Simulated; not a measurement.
Values are calculated unless marked as measured or tabulated.
Mean orbital radii <r> (bohr) of neutral curium, [Rn] 5f7 6d1 7s2, at several levels of relativity; Dirac values are averaged over j with weights 2j + 1. Spin-unpolarised spherical Kohn-Sham, PBE, point nucleus unless stated (finite: rms radius 5.8153 fm), a radial shooting solver on a logarithmic mesh with Libxc functionals. A level marked "c x" has the speed of light scaled by that factor and shares open shells by 2j + 1; other Dirac levels either fill j = l - 1/2 first or share by 2j + 1.

[
 {"shell": "4p", "non-rel.": "0.3444", "Dirac, 2j+1 shares": "0.3212", "Dirac, low j first": "0.3212", "Dirac, c x 1.5": "0.3345", "change of magnitude, last against first (%)": "-2.86"},
 {"shell": "4d", "non-rel.": "0.3389", "Dirac, 2j+1 shares": "0.3353", "Dirac, low j first": "0.3353", "Dirac, c x 1.5": "0.3371", "change of magnitude, last against first (%)": "-0.54"},
 {"shell": "4f", "non-rel.": "0.3225", "Dirac, 2j+1 shares": "0.3281", "Dirac, low j first": "0.3281", "Dirac, c x 1.5": "0.3246", "change of magnitude, last against first (%)": "+0.66"},
 {"shell": "5s", "non-rel.": "0.7049", "Dirac, 2j+1 shares": "0.6135", "Dirac, low j first": "0.6137", "Dirac, c x 1.5": "0.6674", "change of magnitude, last against first (%)": "-5.32"},
 {"shell": "5p", "non-rel.": "0.7320", "Dirac, 2j+1 shares": "0.6882", "Dirac, low j first": "0.6884", "Dirac, c x 1.5": "0.7133", "change of magnitude, last against first (%)": "-2.55"},
 {"shell": "5d", "non-rel.": "0.8047", "Dirac, 2j+1 shares": "0.8060", "Dirac, low j first": "0.8066", "Dirac, c x 1.5": "0.8045", "change of magnitude, last against first (%)": "-0.03"},
 {"shell": "6s", "non-rel.": "1.581", "Dirac, 2j+1 shares": "1.347", "Dirac, low j first": "1.348", "Dirac, c x 1.5": "1.485", "change of magnitude, last against first (%)": "-6.04"},
 {"shell": "6p", "non-rel.": "1.779", "Dirac, 2j+1 shares": "1.673", "Dirac, low j first": "1.677", "Dirac, c x 1.5": "1.734", "change of magnitude, last against first (%)": "-2.50"},
 {"shell": "5f", "non-rel.": "1.118", "Dirac, 2j+1 shares": "1.238", "Dirac, low j first": "1.247", "Dirac, c x 1.5": "1.161", "change of magnitude, last against first (%)": "+3.83"},
 {"shell": "6d", "non-rel.": "2.842", "Dirac, 2j+1 shares": "3.217", "Dirac, low j first": "3.268", "Dirac, c x 1.5": "2.983", "change of magnitude, last against first (%)": "+4.96"},
 {"shell": "7s", "non-rel.": "4.519", "Dirac, 2j+1 shares": "3.829", "Dirac, low j first": "3.850", "Dirac, c x 1.5": "4.254", "change of magnitude, last against first (%)": "-5.86"},
 {"shell": "7p (empty)", "non-rel.": "5.911", "Dirac, 2j+1 shares": "5.921", "Dirac, low j first": "5.967", "Dirac, c x 1.5": "5.895", "change of magnitude, last against first (%)": "-0.26"}
]

Cost: 4 timed runs behind this took 0.22 to 0.34 s of wall time each, on one thread (processor not recorded).
